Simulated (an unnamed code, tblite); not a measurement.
Spin states of W(C6H5Cl)(CO)3 (C9H5ClO3W), formally d⁶, each relaxed with r2SCAN-D4/def2-SVP in the unnamed code. Electronic energies in the gas phase.

In the def2 sets W takes a core potential; there is no spin–orbit coupling. The xTB rows come from tblite. Correlated methods freeze 17 core orbitals; core or outer-core shells of W are correlated, in sets that lack core-valence functions. Single mean-field runs in def2-TZVP are fitted with def2-universal-jkfit.

Singlet geometry (Cs within 0.1 Å):

```xyz
19

W     0.189   -0.500    0.486
C     0.403    1.746   -0.224
Cl    1.336    3.018    0.498
C    -0.954    1.578    0.167
C    -1.706    0.529   -0.438
C    -1.153   -0.269   -1.477
C     0.215   -0.093   -1.824
C     0.997    0.946   -1.241
H    -1.387    2.220    0.936
H    -2.738    0.366   -0.120
H    -1.747   -1.055   -1.947
H     0.670   -0.738   -2.579
H     2.035    1.111   -1.532
C     1.422   -0.113    2.000
O     2.145    0.180    2.857
C     1.176   -2.203    0.204
O     1.749   -3.187   -0.019
C    -0.966   -1.491    1.766
O    -1.686   -2.045    2.488
```

Triplet geometry (Cs within 0.1 Å):

| atom | x (Å) | y (Å) | z (Å) |
| --- | --- | --- | --- |
| W1 | -0.798 | -0.047 | 0.276 |
| C2 | 1.494 | 0.406 | -1.262 |
| Cl3 | 1.378 | 1.090 | -2.852 |
| C4 | 1.105 | -0.974 | -1.071 |
| C5 | 1.070 | -1.531 | 0.220 |
| C6 | 1.137 | -0.683 | 1.382 |
| C7 | 1.263 | 0.736 | 1.180 |
| C8 | 1.293 | 1.271 | -0.119 |
| H9 | 0.992 | -1.624 | -1.942 |
| H10 | 0.915 | -2.606 | 0.342 |
| H11 | 1.145 | -1.110 | 2.386 |
| H12 | 1.257 | 1.408 | 2.042 |
| H13 | 1.326 | 2.355 | -0.256 |
| C14 | -1.663 | 0.727 | -1.388 |
| O15 | -2.211 | 1.159 | -2.307 |
| C16 | -1.951 | 1.234 | 1.278 |
| O17 | -2.597 | 1.988 | 1.877 |
| C18 | -2.185 | -1.473 | 0.143 |
| O19 | -2.969 | -2.324 | 0.071 |

Only these spin states were relaxed. A quintet, which d6 allows, wasn't run and may lie lower.

Second-order perturbation terms are unreliable where d shells bring near-degenerate states, and here MP2/def2-TZVP lies more than 0.4 eV from the median of the functionals without such a term.

Q: Estimate which spin state lies lowest at each of these levels, and by how much: GFN1-xTB; GFN2-xTB; HF/def2-TZVP; PBE-D4/def2-TZVP; revPBE-D4/def2-TZVP; r2SCAN-D4/def2-TZVP; PBE0-D4/def2-TZVP; ωB97X-V/def2-TZVP; PBE-QIDH/def2-TZVP; RPA@PBE/def2-TZVP; MP2/def2-TZVP.

A: 
```csv
level,triplet − singlet (kJ/mol),lowest of these,remarks
GFN1-xTB,253.3,singlet,–
GFN2-xTB,242.9,singlet,–
HF/def2-TZVP,126.3,singlet,test for broken spin undecided (singlet)
PBE-D4/def2-TZVP,214.4,singlet,–
revPBE-D4/def2-TZVP,207.1,singlet,–
r2SCAN-D4/def2-TZVP,206.9,singlet,–
PBE0-D4/def2-TZVP,210.3,singlet,–
ωB97X-V/def2-TZVP,203.5,singlet,–
PBE-QIDH/def2-TZVP,238.0,singlet,test for broken spin undecided (singlet)
RPA@PBE/def2-TZVP,215.8,singlet,–
MP2/def2-TZVP,306.9,singlet,test for broken spin undecided (singlet)
```

Change of the triplet − singlet gap on mixing in exact exchange, in kJ/mol: PBE to PBE0 (25 % exact exchange) -4.0. The xTB methods have no spin-polarisation term.

| state | donor atoms | mean metal–ligand distance (Å) | range (Å) | Mulliken spin on the metal (PBE0) |
| --- | --- | --- | --- | --- |
| singlet | 9 | 2.244 | 1.99–2.39 | 0 |
| triplet | 9 | 2.323 | 1.99–2.80 | 0.91 |

⟨S²⟩ at PBE0-D4/def2-TZVP: singlet 0.00 (pure 0.00), triplet 2.02 (pure 2.00).

Timing (inputs of 19 atoms): wall time on AMD EPYC 7R13, plus one NVIDIA H100 GPU. For example: PBE-D4/def2-TZVP single point in the unnamed code (2 runs), 6 to 8.5 s each on one NVIDIA H100 GPU, with 2 threads; revPBE-D4/def2-TZVP single point in the unnamed code (2 runs), 7 to 13 s each on one NVIDIA H100 GPU, with 2 threads; PBE0-D4/def2-TZVP single point in the unnamed code (2 runs), 9.5 to 14 s each on one NVIDIA H100 GPU, with 2 threads; wB97X-V/def2-TZVP single point in the unnamed code (2 runs), 9.5 to 24 s each on one NVIDIA H100 GPU, with 2 threads; r2SCAN-D4/def2-SVP relaxation in the unnamed code (2 runs), 75 to 93 s each on one NVIDIA H100 GPU, with 2 threads. Each time covers all that its run computed. The hosts and some GPUs were shared, and the unnamed code was a development build.
